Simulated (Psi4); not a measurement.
C$_{3}$F$_{3}$, charge +1, singlet, at a GFN2-xTB geometry (a state made from the parent by changing its charge). Base run: PBE0/STO-3G in Psi4.

Here is a job for Psi4.
```
memory 2 GB

molecule {
1 1
C     2.40004799    0.01917905    0.08427678
C     1.22799826    0.00981307    0.04312069
C    -0.37850545   -0.00302468   -0.01329108
F    -0.68706059   -0.97816105   -0.80250066
F    -0.76382662   -0.19323094    1.20502668
F    -0.71547332    1.15408036   -0.47859695
}

set {
  basis sto-3g
}

energy('pbe0')
print_variables()
```

Variants of this job, named by their change:

```
change                               ΔE vs base (µEh)  SCF cycles  grid points  basis functions
-----------------------------------  ----------------  ----------  -----------  ---------------
base                                              0.0           9       125846               30
guess = sap                                       0.0          12       125846               30
guess = core                                      0.0          22       125846               30
e_convergence = 1e-4                              0.0           9       125846               30
guess = sapgau                                    0.0          10       125846               30
df_basis_scf = def2-universal-jkfit               0.0           9       125846               30
puream = false                                    158           9       125846               30
puream = true                                     0.0           9       125846               30
d_convergence = 1e-8                              0.0          12       125846               30
dft_spherical_points = 194                        9.9          10        80874               30
guess = huckel                                    0.0          12       125846               30
dft_spherical_points = 110                      -87.6          10        45842               30
dft_radial_points = 50                          -15.2           9        85291               30
```
